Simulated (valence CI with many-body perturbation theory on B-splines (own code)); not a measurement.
Results of a calculation; reference values are marked as such.
## Hyperfine factors and g values of Cf LXVI

Level of theory: configuration interaction combined with many-body perturbation theory (CI+MBPT): five valence electrons over a frozen Dirac-Fock core [Ar] 3d10, a basis of 11 s, 11 p, 10 d, 8 f, 5 g, 2 h functions for each j, with the one-electron correlation potential Σ1 (screened to all orders), the two-electron term Σ2, the three-electron term Σ3, Breit, model QED; selected single and double excitations, second order for the rest, scaled by the run's own slope (own B-spline code, finite nucleus).

The last digits are not significant, and no measured levels were compared; by estimate large intervals hold to a few tenths of a per cent, small ones and those within an open d or f shell to about a per cent. Among the levels kept, up to 2100 cm⁻¹ of a level comes from second order outside the variational space, and about a tenth of that is noise between levels of different J, which matters for small intervals.

A/g_I is the dipole constant over the nuclear g factor μ/I (μ in nuclear magnetons, uniformly magnetised nucleus), B/Q the quadrupole constant per barn. Both hold the static response of the core; the bare values leave it out. Large factors of s and p1/2 electrons are usually good to 5 to 10 %; those of open d and f shells near neutrality can be off by tens of per cent, and small factors of p3/2, d and f electrons come from cancelling terms and can be off by a factor of two or in sign, in half-filled shells by more. B is blank for J = 1/2, where it vanishes, and for nearly pure S terms. Energies count from the lowest level.

Levels are named by their leading jj configuration (3d3/2^4 stands for four electrons in 3d with j = 3/2), which in mixed levels can hold well under half, so a name can repeat and another be missing. Letters in brackets count levels of one name in rising energy.

```csv
Level,E (Ry),g,A/g_I (MHz),A/g_I bare,B/Q (MHz/b),B/Q bare
(4s^2 4p1/2^2 4p3/2) J=3/2,0.000,1.334,175000,169000,381000,372000
(4s^2 4p1/2^2 4d3/2) J=3/2,17.865,0.783,92400,93000,70600,70000
(4s^2 4p1/2^2 4d5/2) J=5/2,25.115,1.194,35900,36500,56100,55400
(4s^2 4p1/2 4p3/2^2) J=3/2,31.562,1.457,-375000,-369000,18800,18400
(4s^2 4p1/2 4p3/2^2) J=5/2,32.128,1.189,730000,710000,-392,-345
(4s^2 4p1/2 4p3/2^2) J=1/2,32.894,0.651,2940000,2870000,,
(4s 4p1/2^2 4p3/2^2) J=5/2,43.931,1.461,1690000,1650000,53200,52000
(4s^2 4p1/2^2 4f5/2) J=5/2,44.547,0.846,16400,18400,8200,6240
(4s 4p1/2^2 4p3/2^2) J=1/2,45.622,2.024,7630000,7430000,,
(4s 4p1/2^2 4p3/2^2) J=3/2,45.758,1.177,-1280000,-1240000,-37100,-36300
(4s^2 4p1/2^2 4f7/2) J=7/2,46.784,1.135,11500,12800,1170,-1990
(4s^2 4p1/2 4p3/2 4d3/2) J=5/2 [a],49.294,0.959,546000,533000,-36100,-34700
(4s^2 4p1/2 4p3/2 4d3/2) J=3/2 [a],49.397,0.892,512000,501000,-228000,-222000
(4s^2 4p1/2 4p3/2 4d3/2) J=1/2 [a],49.399,0.190,1250000,1230000,,
(4s^2 4p1/2 4p3/2 4d3/2) J=7/2,49.905,1.014,534000,521000,438000,429000
(4s^2 4p1/2 4p3/2 4d3/2) J=5/2 [b],51.536,1.145,-93500,-91200,408000,399000
(4s^2 4p1/2 4p3/2 4d3/2) J=3/2 [b],51.795,1.189,25800,24300,31700,30400
(4s^2 4p1/2 4p3/2 4d3/2) J=1/2 [b],51.875,1.681,1160000,1120000,,
(4s^2 4p1/2 4p3/2 4d5/2) J=7/2 [a],55.697,1.305,-229000,-223000,417000,408000
(4s^2 4p1/2 4p3/2 4d5/2) J=9/2,56.358,1.179,404000,394000,431000,422000
(4s^2 4p1/2 4p3/2 4d5/2) J=3/2 [a],56.474,1.327,-521000,-507000,-152000,-148000
(4s^2 4p1/2 4p3/2 4d5/2) J=5/2 [a],56.686,1.109,586000,573000,-279000,-272000
(4s^2 4p1/2 4p3/2 4d5/2) J=5/2 [b],57.716,1.290,-261000,-254000,-817,-451
(4s^2 4p1/2 4p3/2 4d5/2) J=7/2 [b],57.892,1.133,484000,472000,-27000,-25800
(4s^2 4p1/2 4p3/2 4d5/2) J=3/2 [b],58.175,0.936,919000,899000,38700,37900
(4s^2 4p1/2 4p3/2 4d5/2) J=1/2,58.322,1.214,-974000,-945000,,
(4s 4p1/2^2 4p3/2 4d3/2) J=5/2 [a],61.566,1.245,1280000,1250000,127000,124000
(4s 4p1/2^2 4p3/2 4d3/2) J=3/2 [a],61.630,1.253,664000,646000,4260,3570
(4s 4p1/2^2 4p3/2 4d3/2) J=1/2 [a],61.668,2.311,4140000,4030000,,
(4s 4p1/2^2 4p3/2 4d3/2) J=7/2,62.166,1.226,1230000,1200000,429000,420000
(4s 4p1/2^2 4p3/2 4d3/2) J=3/2 [b],63.180,1.004,612000,597000,-206000,-201000
(4s 4p1/2^2 4p3/2 4d3/2) J=5/2 [b],63.743,0.924,-556000,-541000,262000,257000
(4s 4p1/2^2 4p3/2 4d3/2) J=1/2 [b],63.805,0.543,1270000,1240000,,
(4s^2 4p3/2^3) J=3/2,64.557,1.314,180000,173000,-400000,-390000
(4s^2 4p1/2 4d3/2^2) J=5/2,67.604,0.758,630000,617000,28500,27800
(4s 4p1/2^2 4p3/2 4d5/2) J=9/2,67.839,1.335,953000,929000,434000,424000
(4s 4p1/2^2 4p3/2 4d5/2) J=5/2 [a],68.889,1.368,1510000,1470000,-219000,-214000
(4s 4p1/2^2 4p3/2 4d5/2) J=7/2 [a],69.419,1.257,488000,476000,235000,229000
(4s 4p1/2^2 4p3/2 4d5/2) J=3/2 [a],69.534,1.105,-891000,-866000,-203000,-198000
(4s^2 4p1/2 4d3/2^2) J=1/2,69.619,0.643,2930000,2860000,,
```

Timing: a run of the calculation behind this took 4.5 min on one thread of Arm Neoverse V2. The host was shared with other jobs, which can slow a run.
